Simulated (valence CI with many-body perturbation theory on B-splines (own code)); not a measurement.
## E1 transitions of Rg⁹⁶⁺

Calculated by valence CI with perturbative core correlation (CI+MBPT): five valence electrons over a frozen Dirac-Fock core [Ne], a basis of 11 s, 11 p, 10 d, 8 f, 5 g, 2 h functions for each j, with the one-electron correlation potential Σ1, the two-electron term Σ2, the three-electron term Σ3, Breit, model QED; selected CI, second order for the rest, scaled by the run's own slope (own B-spline code, finite nucleus).

The last digits are not significant, and no measured levels were compared; by estimate large intervals hold to a few tenths of a per cent, small ones and those within an open d or f shell to about a per cent. Among the levels kept, up to 3900 cm⁻¹ of a level comes from second order outside the variational space, and about a tenth of that is noise between levels of different J, which matters for small intervals. The start configuration was taken from a lighter ion of the sequence.

Lines 151 to 200 of 560 in falling wavelength, among levels below 529.46 Ry, chosen from the strongest by gf and those to the six lowest levels. Wavelengths and rates use the calculated energies. Electric multipoles are in the length gauge, E1 and E2 with the static RPA response of the core. Weak lines are less certain than strong ones. Lines between different terms over intervals too small for the method are left out, as are lines whose strength nearly cancels. The highest levels of a list are the least certain.

Levels are named by their leading jj configuration (3d3/2^4 stands for four electrons in 3d with j = 3/2), which in mixed levels can hold well under half, so a name can repeat and another be missing. Letters in brackets count levels of one name in rising energy.

```
λ vac (nm)                               Upper                               Lower   A (s⁻¹)  log gf  Branch %
     1.289  (3s 3p1/2 3p3/2^2 3d5/2) J=5/2 [e]            (3s 3p1/2 3p3/2^3) J=5/2  1.41e+12   -0.67       2.0
     1.289          (3s^2 3p1/2 3d5/2^2) J=5/2  (3s^2 3p1/2 3p3/2 3d5/2) J=5/2 [a]  3.64e+12   -0.26      54.8
     1.287          (3s^2 3p1/2 3d5/2^2) J=3/2  (3s^2 3p1/2 3p3/2 3d5/2) J=3/2 [a]  4.05e+12   -0.40      57.0
     1.287          (3s 3p1/2^2 3d5/2^2) J=5/2      (3s 3p1/2^2 3p3/2 3d5/2) J=5/2  3.66e+12   -0.26      56.4
     1.285  (3s^2 3p1/2 3d3/2 3d5/2) J=5/2 [b]  (3s^2 3p1/2 3p3/2 3d3/2) J=3/2 [a]  5.50e+11   -1.09       3.6
     1.284          (3s 3p1/2^2 3d5/2^2) J=3/2  (3s 3p1/2^2 3p3/2 3d5/2) J=3/2 [a]  2.42e+12   -0.62      35.8
     1.284  (3s^2 3p3/2 3d3/2 3d5/2) J=3/2 [c]      (3s^2 3p3/2^2 3d3/2) J=3/2 [a]  1.22e+12   -0.92       0.4
     1.284  (3s^2 3p1/2 3p3/2 3d5/2) J=3/2 [b]          (3s^2 3p1/2 3p3/2^2) J=5/2  4.00e+11   -1.40      10.9
     1.283  (3s 3p1/2^2 3p3/2 3d5/2) J=7/2 [b]          (3s 3p1/2^2 3p3/2^2) J=5/2  1.37e+12   -0.57       3.3
     1.282  (3s 3p1/2 3p3/2^2 3d5/2) J=5/2 [c]        (3s 3p1/2 3p3/2^3) J=3/2 [a]  2.40e+12   -0.45       3.1
     1.282          (3s^2 3p1/2 3d5/2^2) J=7/2  (3s^2 3p1/2 3p3/2 3d5/2) J=7/2 [a]  1.77e+12   -0.46      26.2
     1.281  (3s^2 3p3/2 3d3/2 3d5/2) J=5/2 [c]          (3s^2 3p3/2^2 3d3/2) J=5/2  1.19e+12   -0.75       0.5
     1.280          (3s 3p1/2^2 3d5/2^2) J=9/2      (3s 3p1/2^2 3p3/2 3d5/2) J=9/2  1.60e+12   -0.41      27.4
     1.277  (3s^2 3p3/2 3d3/2 3d5/2) J=9/2 [b]          (3s^2 3p3/2^2 3d3/2) J=7/2  5.12e+12    0.10       2.5
     1.268  (3s 3p1/2^2 3d3/2 3d5/2) J=5/2 [b]  (3s 3p1/2^2 3p3/2 3d3/2) J=5/2 [a]  7.60e+11   -0.96      22.6
     1.263  (3s^2 3p1/2 3p3/2 3d5/2) J=3/2 [b]          (3s^2 3p1/2 3p3/2^2) J=3/2  2.50e+09   -3.62       0.1
     1.259      (3s^2 3p1/2 3p3/2 3d5/2) J=1/2          (3s^2 3p1/2 3p3/2^2) J=3/2  3.77e+11   -1.75       8.4
    0.9686          (3s^2 3p1/2^2 4p3/2) J=3/2             (3s^2 3p1/2^2 4s) J=1/2  2.87e+13    0.21      30.1
    0.6567          (3s^2 3p1/2 3p3/2^2) J=5/2          (3s^2 3p1/2^2 3d5/2) J=5/2  2.62e+09   -3.99       2.1
    0.5094          (3s^2 3p1/2 3p3/2^2) J=5/2          (3s^2 3p1/2^2 3d3/2) J=3/2  6.29e+10   -2.83      51.6
    0.4743      (3s 3p1/2^2 3p3/2 3d3/2) J=7/2          (3s^2 3p1/2^2 3d5/2) J=5/2  2.34e+11   -2.20      62.1
    0.4700  (3s 3p1/2^2 3p3/2 3d3/2) J=3/2 [b]          (3s^2 3p1/2^2 3d5/2) J=5/2  2.53e+10   -3.47       0.1
    0.4698          (3s^2 3p1/2 3d3/2^2) J=5/2          (3s^2 3p1/2^2 3d5/2) J=5/2  2.58e+10   -3.29       0.2
    0.4615  (3s 3p1/2^2 3p3/2 3d3/2) J=5/2 [b]          (3s^2 3p1/2^2 3d5/2) J=5/2  1.37e+10   -3.58       0.0
    0.4482          (3s^2 3p1/2 3d3/2^2) J=3/2          (3s^2 3p1/2^2 3d5/2) J=5/2  2.56e+10   -3.51       0.0
    0.4035  (3s 3p1/2 3p3/2^2 3d5/2) J=7/2 [a]  (3s^2 3p1/2 3p3/2 3d5/2) J=5/2 [b]  9.47e+12   -0.73      27.8
    0.4002  (3s 3p1/2 3p3/2^2 3d3/2) J=5/2 [b]  (3s^2 3p1/2 3p3/2 3d3/2) J=3/2 [c]  1.15e+13   -0.78       8.3
    0.3998  (3s 3p1/2 3p3/2^2 3d5/2) J=9/2 [b]  (3s^2 3p1/2 3p3/2 3d5/2) J=7/2 [b]  1.13e+13   -0.57      40.0
    0.3986        (3s 3p1/2 3p3/2^3) J=3/2 [a]          (3s^2 3p1/2 3p3/2^2) J=1/2  1.74e+12   -1.78       3.5
    0.3975  (3s 3p1/2 3p3/2^2 3d5/2) J=9/2 [a]  (3s^2 3p1/2 3p3/2 3d5/2) J=7/2 [a]  2.78e+13   -0.18      95.1
    0.3974  (3s 3p1/2 3p3/2^2 3d3/2) J=5/2 [c]  (3s^2 3p1/2 3p3/2 3d3/2) J=3/2 [c]  7.49e+12   -0.97       3.7
    0.3973  (3s 3p1/2 3p3/2^2 3d3/2) J=5/2 [a]  (3s^2 3p1/2 3p3/2 3d3/2) J=3/2 [b]  8.79e+12   -0.90      27.0
    0.3972  (3s 3p1/2 3p3/2^2 3d5/2) J=1/2 [b]  (3s^2 3p1/2 3p3/2 3d5/2) J=3/2 [b]  2.06e+13   -1.01      50.2
    0.3966  (3s 3p1/2 3p3/2^2 3d3/2) J=1/2 [a]  (3s^2 3p1/2 3p3/2 3d3/2) J=1/2 [a]  1.97e+13   -1.03      51.1
    0.3966  (3s 3p1/2 3p3/2^2 3d5/2) J=7/2 [a]  (3s^2 3p1/2 3p3/2 3d5/2) J=7/2 [a]  2.00e+13   -0.42      58.8
    0.3966  (3s 3p1/2 3p3/2^2 3d3/2) J=3/2 [a]  (3s^2 3p1/2 3p3/2 3d3/2) J=3/2 [a]  1.33e+13   -0.90      52.8
    0.3960  (3s 3p1/2 3p3/2^2 3d3/2) J=3/2 [e]  (3s^2 3p1/2 3p3/2 3d3/2) J=1/2 [c]  2.05e+13   -0.72       8.5
    0.3959       (3p1/2^2 3p3/2^2 3d3/2) J=7/2  (3s 3p1/2^2 3p3/2 3d3/2) J=5/2 [b]  9.02e+12   -0.77       9.0
    0.3957  (3s 3p1/2 3p3/2^2 3d3/2) J=5/2 [a]  (3s^2 3p1/2 3p3/2 3d3/2) J=5/2 [a]  7.74e+12   -0.96      23.8
    0.3952  (3s 3p1/2 3p3/2^2 3d5/2) J=7/2 [b]  (3s^2 3p1/2 3p3/2 3d5/2) J=7/2 [b]  4.25e+12   -1.10      10.2
    0.3951        (3s 3p1/2 3p3/2^3) J=3/2 [a]          (3s^2 3p1/2 3p3/2^2) J=5/2  1.03e+12   -2.02       2.1
    0.3948     (3s 3p1/2 3p3/2^2 3d5/2) J=11/2      (3s^2 3p1/2 3p3/2 3d5/2) J=9/2  2.24e+13   -0.20      99.2
    0.3948  (3s 3p1/2 3p3/2^2 3d5/2) J=1/2 [a]  (3s^2 3p1/2 3p3/2 3d5/2) J=3/2 [a]  2.89e+13   -0.87      78.4
    0.3948  (3s 3p1/2^2 3p3/2 3d3/2) J=5/2 [a]          (3s^2 3p1/2^2 3d3/2) J=3/2  5.24e+11   -2.13      79.8
    0.3945  (3s 3p1/2^2 3p3/2 3d3/2) J=3/2 [a]          (3s^2 3p1/2^2 3d3/2) J=3/2  3.38e+12   -1.50      95.7
    0.3944  (3s 3p1/2 3p3/2^2 3d5/2) J=9/2 [b]      (3s^2 3p1/2 3p3/2 3d5/2) J=9/2  1.67e+13   -0.41      59.1
    0.3943      (3s 3p1/2^2 3p3/2 3d5/2) J=5/2          (3s^2 3p1/2^2 3d5/2) J=5/2  1.19e+13   -0.78      83.7
    0.3943  (3s 3p1/2 3p3/2^2 3d5/2) J=7/2 [b]  (3s^2 3p1/2 3p3/2 3d5/2) J=5/2 [b]  1.12e+13   -0.68      27.1
    0.3942  (3s 3p1/2 3p3/2^2 3d3/2) J=5/2 [a]  (3s^2 3p1/2 3p3/2 3d3/2) J=3/2 [a]  1.51e+13   -0.68      46.2
    0.3940          (3s 3p1/2^2 3p3/2^2) J=5/2          (3s^2 3p1/2^2 3p3/2) J=3/2  1.60e+13   -0.65      99.5
```

(1) How does gf follow from A for the line at 0.3944 nm?

Answers

(1) gf = 1.4992 × (2J+1)_upper × A / σ², with σ = 25353900 cm⁻¹ and 2J+1 = 10: gf = 0.389.

Timing: the run behind this took 2.6 min on one thread of Arm Neoverse V2. The host was shared, so the time is rough.
